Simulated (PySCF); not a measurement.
Results of a calculation; reference values are marked as such.
# C2H10FGeSi2

C2H10FGeSi2 is a small molecule (built as: Ge site whose three back bonds go to CH2SiH3, CH2SiH3, F), neutral, doublet. The structure, one conformer, was relaxed in the gas phase by PBE0-D3(BJ)/def2-SVP. No frequency run checks that it is a minimum.

SMILES: [F][Ge]([CH2][SiH3])[CH2][SiH3]

```xyz
16

Ge    0.313    1.162    0.440
C     0.936   -0.230   -0.801
Si    2.807   -0.383   -0.951
C    -1.640    1.198    0.673
Si   -2.441   -0.507    0.598
F     0.926    0.644    2.004
H     0.492   -0.024   -1.790
H     0.517   -1.185   -0.436
H     3.384    0.902   -1.452
H     3.410   -0.696    0.378
H     3.164   -1.470   -1.915
H    -1.829    1.661    1.655
H    -2.079    1.854   -0.095
H    -1.746   -1.448    1.528
H    -2.340   -1.055   -0.790
H    -3.887   -0.435    0.973
```
(Å; atoms numbered from 1)

EPR values by unrestricted B3LYP, IGLO-III on C F Si, def2-TZVP-core on Ge, pcH-1 on H (-core: s and p functions uncontracted, three tight s functions added).

**Question.** Predict g and the largest hyperfine couplings. Where does the spin sit?

**Answer.** g = 1.9898, 2.0021, 2.0155. The spin sits on Ge1 (75 %, bonded to 2 C + 1 F) by Mulliken populations.
| atom | isotope | isotropic (MHz) | dipolar, principal values (MHz) |
| --- | --- | --- | --- |
| F6 | 19F | 139.4 | -124.2, -118.2, 242.5 |
| Ge1 | 73Ge | -266.5 | -57.1, 28.0, 29.1 |
| C2 | 13C | 77.4 | -10.2, -9.4, 19.6 |
| C4 | 13C | 55.6 | -10.6, -10.4, 20.9 |
| H8 | 1H | 39.8 | -6.1, 0.7, 5.4 |
| Si5 | 29Si | -29.1 | -8.8, 3.9, 5.0 |

**Question.** How do the isotropic couplings move with BHandHLYP?

**Answer.** F6 139.4 to 165.2 MHz, Ge1 -266.5 to -286.0 MHz, C2 77.4 to 79.8 MHz, C4 55.6 to 58.4 MHz.

Hyperfine couplings lack scalar relativity, which matters from Cu on.

The 2 runs behind this took 15 min in all, one thread each of Arm Neoverse N1 on a shared host, launched as `OMP_NUM_THREADS=1 python cluster_run.py task.json out`.
